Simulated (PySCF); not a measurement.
PySCF input for AlH₃, SMILES [AlH3], r2SCAN/def2-TZVPD. Coordinates come from a B3LYP-D3(BJ)/def2-TZVPD optimisation. The isomer is the one that the SMILES or the coordinates give; other isomers of the formula were not compared.

```python
import numpy as np
from pyscf import gto, scf, dft, lo
from pyscf.data import radii
from pyscf.prop.polarizability import rks as pol

mol = gto.M(
    atom='''
    Al    0.00000000    0.00000000    0.00000000
    H     1.58025890    0.00000000    0.00000000
    H    -0.79012946    1.36854435    0.00000000
    H    -0.79012945   -1.36854436    0.00000000
    ''',
    basis='def2-TZVPD',
    charge=0,
    spin=0,
    symmetry=True,
    max_memory=1600,
    verbose=4,
)
mf = dft.RKS(mol, xc='r2scan').density_fit(auxbasis='def2-universal-jkfit')
mf.grids.level = 4
mf.conv_tol = 1e-10
mf.max_cycle = 100
mf.kernel()
mf.analyze()

# [left out here: the lines that compute and print the populations, bond orders and multipoles]
```

Log of the run:

```
PySCF version 2.14.0

[INPUT] verbose = 4
[INPUT] num. atoms = 4
[INPUT] num. electrons = 16
[INPUT] charge = 0
[INPUT] spin (= nelec alpha-beta = 2S) = 0
[INPUT] symmetry True subgroup None
[INPUT] Mole.unit = angstrom
[INPUT] Symbol           X                Y                Z      unit          X                Y                Z       unit  Magmom
[INPUT]  1 Al     0.000000000000   0.000000000000   0.000000000000 AA    0.000000000000   0.000000000000   0.000000000000 Bohr   0.0
[INPUT]  2 H      1.580258900000   0.000000000000   0.000000000000 AA    2.986256526906   0.000000000000   0.000000000000 Bohr   0.0
[INPUT]  3 H     -0.790129460000   1.368544350000   0.000000000000 AA   -1.493128282350   2.586174010821   0.000000000000 Bohr   0.0
[INPUT]  4 H     -0.790129450000  -1.368544360000   0.000000000000 AA   -1.493128263453  -2.586174029718   0.000000000000 Bohr   0.0

nuclear repulsion = 13.6398364816677
point group symmetry = D3h, use subgroup C2v
symmetry origin: [-1.18107882e-09 -1.18107882e-09  0.00000000e+00]
symmetry axis x: [-3.95504809e-10  1.00000000e+00  0.00000000e+00]
symmetry axis y: [0. 0. 1.]
symmetry axis z: [ 1.00000000e+00  3.95504809e-10 -0.00000000e+00]
num. orbitals of irrep A1 = 31
num. orbitals of irrep A2 = 6
num. orbitals of irrep B1 = 19
num. orbitals of irrep B2 = 14
number of shells = 30
number of NR pGTOs = 102
number of NR cGTOs = 70
basis = def2-TZVPD
ecp = {}


[settings echo left out]
init E= -243.914467899207
HOMO (B1) = -0.328603849480431  LUMO (B2) = -0.103019143762315  gap/eV = 6.13847
cycle= 1 E= -244.158548266843  delta_E= -0.244  |g|= 0.169  |ddm|= 1.34
HOMO (B1) = -0.265949964273222  LUMO (B2) = -0.0768150476623779  gap/eV = 5.14662
cycle= 2 E= -244.165671260437  delta_E= -0.00712  |g|= 0.0874  |ddm|= 0.298
HOMO (B1) = -0.276591370193361  LUMO (B2) = -0.0756563063906777  gap/eV = 5.46772
cycle= 3 E= -244.167418546607  delta_E= -0.00175  |g|= 0.0145  |ddm|= 0.0972
HOMO (B1) = -0.28016959952448  LUMO (B2) = -0.0781318511508911  gap/eV = 5.49773
cycle= 4 E= -244.167444800626  delta_E= -2.63e-05  |g|= 0.00125  |ddm|= 0.0129
HOMO (B1) = -0.280067201962831  LUMO (B2) = -0.0781748026824736  gap/eV = 5.49377
cycle= 5 E= -244.167445397687  delta_E= -5.97e-07  |g|= 0.000234  |ddm|= 0.00308
HOMO (B1) = -0.279993160683992  LUMO (B2) = -0.0780924319483987  gap/eV = 5.49400
cycle= 6 E= -244.16744542582  delta_E= -2.81e-08  |g|= 2.85e-05  |ddm|= 0.00057
HOMO (B1) = -0.280001779959735  LUMO (B2) = -0.0781011579068607  gap/eV = 5.49400
cycle= 7 E= -244.167445426141  delta_E= -3.21e-10  |g|= 8.91e-07  |ddm|= 9.86e-05
HOMO (B1) = -0.280001805752835  LUMO (B2) = -0.0781012946040982  gap/eV = 5.49399
cycle= 8 E= -244.167445426142  delta_E= -8.53e-13  |g|= 1.07e-07  |ddm|= 7.73e-06
HOMO (B1) = -0.280001841953713  LUMO (B2) = -0.0781013323539081  gap/eV = 5.49399
Extra cycle  E= -244.167445426143  delta_E= -6.82e-13  |g|= 3.03e-08  |ddm|= 7.29e-07
converged SCF energy = -244.167445426143
**** SCF Summaries ****
Total Energy =                        -244.167445426142791
Nuclear Repulsion Energy =              13.639836481667750
One-electron Energy =                 -365.864015600993980
Two-electron Energy =                  108.056733693183475
Two-electron Coulomb Energy =          127.765737239551385
DFT Exchange-Correlation Energy =      -19.709003546367917
HOMO-LUMO gap [eV] =                     5.493992704355015
Wave-function symmetry = A1
occupancy for each irrep:     A1   A2   B1   B2
                               5    0    2    1
**** MO energy ****
MO #1 (A1 #1), energy= -55.7522157314024 occ= 2
MO #2 (A1 #2), energy= -4.06538850318619 occ= 2
MO #3 (B2 #1), energy= -2.60979602182872 occ= 2
MO #4 (B1 #1), energy= -2.59860717634633 occ= 2
MO #5 (A1 #3), energy= -2.59860687907948 occ= 2
MO #6 (A1 #4), energy= -0.390393981734821 occ= 2
MO #7 (A1 #5), energy= -0.280002976923363 occ= 2
MO #8 (B1 #2), energy= -0.280001841953713 occ= 2
MO #9 (B2 #2), energy= -0.0781013323539081 occ= 0
MO #10 (A1 #6), energy= 0.0268558759960644 occ= 0
MO #11 (A1 #7), energy= 0.0450540887197407 occ= 0
MO #12 (B1 #3), energy= 0.0455816112934655 occ= 0
MO #13 (A1 #8), energy= 0.0455818957097146 occ= 0
MO #14 (B2 #3), energy= 0.0913869495459032 occ= 0
MO #15 (A2 #1), energy= 0.0913921465000359 occ= 0
MO #16 (A1 #9), energy= 0.134826897107818 occ= 0
MO #17 (B1 #4), energy= 0.134830332549987 occ= 0
MO #18 (A1 #10), energy= 0.155978947744863 occ= 0
MO #19 (A1 #11), energy= 0.19195318822167 occ= 0
MO #20 (B1 #5), energy= 0.191956633275187 occ= 0
MO #21 (A1 #12), energy= 0.198657278490324 occ= 0
MO #22 (B2 #4), energy= 0.211943913970322 occ= 0
MO #23 (B2 #5), energy= 0.222166407388711 occ= 0
MO #24 (A2 #2), energy= 0.222174530838828 occ= 0
MO #25 (B1 #6), energy= 0.25828252149317 occ= 0
MO #26 (A1 #13), energy= 0.300824876171182 occ= 0
MO #27 (B1 #7), energy= 0.300828936994154 occ= 0
MO #28 (B2 #6), energy= 0.310908707377872 occ= 0
MO #29 (A1 #14), energy= 0.311465953284925 occ= 0
MO #30 (A2 #3), energy= 0.342959823689101 occ= 0
MO #31 (B2 #7), energy= 0.34296228700499 occ= 0
MO #32 (B1 #8), energy= 0.437131431589664 occ= 0
MO #33 (A1 #15), energy= 0.437134534710987 occ= 0
MO #34 (A1 #16), energy= 0.454679145116643 occ= 0
MO #35 (A1 #17), energy= 0.508415313973938 occ= 0
MO #36 (B1 #9), energy= 0.508416796516262 occ= 0
MO #37 (A1 #18), energy= 0.590897748169489 occ= 0
MO #38 (B1 #10), energy= 0.635184029429144 occ= 0
MO #39 (A1 #19), energy= 0.635189605057858 occ= 0
MO #40 (B2 #8), energy= 0.782357442956592 occ= 0
MO #41 (A2 #4), energy= 0.782357608536116 occ= 0
MO #42 (B1 #11), energy= 0.812161637200924 occ= 0
MO #43 (B2 #9), energy= 0.837329235874495 occ= 0
MO #44 (A1 #20), energy= 0.858918550506456 occ= 0
MO #45 (B2 #10), energy= 0.896838861337025 occ= 0
MO #46 (A2 #5), energy= 0.896841978054031 occ= 0
MO #47 (B1 #12), energy= 0.899674991135643 occ= 0
MO #48 (A1 #21), energy= 0.899678362189816 occ= 0
MO #49 (A1 #22), energy= 0.947104599107536 occ= 0
MO #50 (B1 #13), energy= 0.947104737332701 occ= 0
MO #51 (A1 #23), energy= 1.13562233596231 occ= 0
MO #52 (B1 #14), energy= 1.72789164564094 occ= 0
MO #53 (A1 #24), energy= 1.72789342710246 occ= 0
MO #54 (B2 #11), energy= 1.75304304807912 occ= 0
MO #55 (A2 #6), energy= 1.85856637522905 occ= 0
MO #56 (B2 #12), energy= 1.85856645484364 occ= 0
MO #57 (B2 #13), energy= 1.96077022213314 occ= 0
MO #58 (B1 #15), energy= 2.13556666499423 occ= 0
MO #59 (A1 #25), energy= 2.13556888575548 occ= 0
MO #60 (A1 #26), energy= 2.18733372841232 occ= 0
MO #61 (B1 #16), energy= 2.27195202735487 occ= 0
MO #62 (A1 #27), energy= 2.38045763421145 occ= 0
MO #63 (B1 #17), energy= 2.38045853671432 occ= 0
MO #64 (A1 #28), energy= 2.84233731176535 occ= 0
MO #65 (A1 #29), energy= 2.94495120115213 occ= 0
MO #66 (B1 #18), energy= 2.94495621405946 occ= 0
MO #67 (A1 #30), energy= 7.4716025677492 occ= 0
MO #68 (B2 #14), energy= 9.17452601887166 occ= 0
MO #69 (B1 #19), energy= 9.42541173993145 occ= 0
MO #70 (A1 #31), energy= 9.42541213000919 occ= 0
 ** Mulliken pop on meta-lowdin orthogonal AOs  **
 ** Mulliken pop  **
pop of  0 Al 1s           1.99998
pop of  0 Al 2s           1.99964
pop of  0 Al 3s           1.03038
pop of  0 Al 4s           0.00525
pop of  0 Al 5s           0.00014
pop of  0 Al 6s           0.00001
pop of  0 Al 2px          1.99987
pop of  0 Al 2py          1.99987
pop of  0 Al 2pz          1.99981
pop of  0 Al 3px          0.73702
pop of  0 Al 3py          0.73702
pop of  0 Al 3pz          0.00011
pop of  0 Al 4px          0.00955
pop of  0 Al 4py          0.00955
pop of  0 Al 4pz          0.00005
pop of  0 Al 5px          0.00093
pop of  0 Al 5py          0.00093
pop of  0 Al 5pz          0.00001
pop of  0 Al 6px          0.00010
pop of  0 Al 6py          0.00010
pop of  0 Al 6pz          0.00002
pop of  0 Al 3dxy         0.00596
pop of  0 Al 3dyz         0.00000
pop of  0 Al 3dz^2        0.00228
pop of  0 Al 3dxz         0.00000
pop of  0 Al 3dx2-y2      0.00596
pop of  0 Al 4dxy         0.00060
pop of  0 Al 4dyz         0.00000
pop of  0 Al 4dz^2        0.00013
pop of  0 Al 4dxz         0.00000
pop of  0 Al 4dx2-y2      0.00060
pop of  0 Al 5dxy         0.00064
pop of  0 Al 5dyz         0.00000
pop of  0 Al 5dz^2        0.00041
pop of  0 Al 5dxz         0.00000
pop of  0 Al 5dx2-y2      0.00064
pop of  0 Al 4f-3         0.00000
pop of  0 Al 4f-2         0.00000
pop of  0 Al 4f-1         0.00003
pop of  0 Al 4f+0         0.00000
pop of  0 Al 4f+1         0.00003
pop of  0 Al 4f+2         0.00000
pop of  0 Al 4f+3         0.00046
pop of  1 H 1s            1.14413
pop of  1 H 2s            0.00086
pop of  1 H 3s            0.00090
pop of  1 H 2px           0.00298
pop of  1 H 2py           0.00049
pop of  1 H 2pz           0.00000
pop of  1 H 3px           0.00025
pop of  1 H 3py           0.00104
pop of  1 H 3pz           0.00000
pop of  2 H 1s            1.14414
pop of  2 H 2s            0.00086
pop of  2 H 3s            0.00090
pop of  2 H 2px           0.00111
pop of  2 H 2py           0.00236
pop of  2 H 2pz           0.00000
pop of  2 H 3px           0.00084
pop of  2 H 3py           0.00045
pop of  2 H 3pz           0.00000
pop of  3 H 1s            1.14414
pop of  3 H 2s            0.00086
pop of  3 H 3s            0.00090
pop of  3 H 2px           0.00111
pop of  3 H 2py           0.00236
pop of  3 H 2pz           0.00000
pop of  3 H 3px           0.00084
pop of  3 H 3py           0.00045
pop of  3 H 3pz           0.00000
 [note: PySCF takes these on meta-Lowdin orbitals]
 ** Mulliken atomic charges  **
charge of    0Al =      0.45195
charge of    1H =     -0.15064
charge of    2H =     -0.15065
charge of    3H =     -0.15065
Dipole moment(X, Y, Z, Debye):  0.00004,  0.00000, -0.00000
Mulliken charges [ 0.5085 -0.1695 -0.1695 -0.1695] spin [0. 0. 0. 0.]
lowdin charges [ 0.5978 -0.1993 -0.1993 -0.1993] spin [0. 0. 0. 0.]
meta_lowdin charges [ 0.4519 -0.1506 -0.1507 -0.1507] spin [0. 0. 0. 0.]
IAO charges [ 0.6473 -0.2158 -0.2158 -0.2158] spin [0. 0. 0. 0.]
bond order Al1-H2: Mayer 0.933, Wiberg (Lowdin) 0.989
bond order Al1-H3: Mayer 0.933, Wiberg (Lowdin) 0.989
bond order H2-H3: Mayer 0.029, Wiberg (Lowdin) 0.138
bond order Al1-H4: Mayer 0.933, Wiberg (Lowdin) 0.989
bond order H2-H4: Mayer 0.029, Wiberg (Lowdin) 0.138
bond order H3-H4: Mayer 0.029, Wiberg (Lowdin) 0.138
dipole / D [ 0.  0. -0.] traceless quadrupole (Buckingham) / D A [[-3.2884  0.     -0.    ]
 [ 0.     -3.2885  0.    ]
 [-0.      0.      6.5769]]
ESP charges [ 0.8756 -0.2914 -0.2921 -0.2921]
Isotropic polarizability 32.6137219357
Polarizability anisotropy 6.77524034921
```

The run converged.
